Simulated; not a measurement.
The gradient vanishes at this geometry of C2H8Si3.

```xyz
13

Si    -1.3049     0.6693     0.2862
C     -0.6355    -0.9753     0.6093
Si     0.9474    -1.4582     0.1434
Si     2.4530    -0.0622    -0.9699
C     -2.8539     1.2444     0.7051
H     -0.3470     1.5551    -0.4209
H     -1.2688    -1.6940     1.1249
H      1.4136    -2.8345     0.4522
H      3.7023    -0.8347    -1.1964
H      2.7540     1.1348    -0.1444
H      1.8914     0.3647    -2.2766
H     -3.1646     2.2546     0.4652
H     -3.5871     0.6361     1.2219
```
Charge 0, spin multiplicity 1.

A frequency calculation with PBE0/def2-TZVP, restricted as run follows. What does it show?

Minimum. Harmonic wavenumbers (cm⁻¹): 44, 66, 86, 160, 172, 276, 387, 421, 426, 515, 525, 614, 629, 695, 710, 745, 829, 858, 882, 933, 933, 948, 992, 1142, 1380, 2223, 2231, 2236, 2240, 2242, 3166, 3172, 3258. Another start of this set ends 41.2 kcal/mol lower at this level (C[Si]1=[SiH][SiH2]C1; Cs).
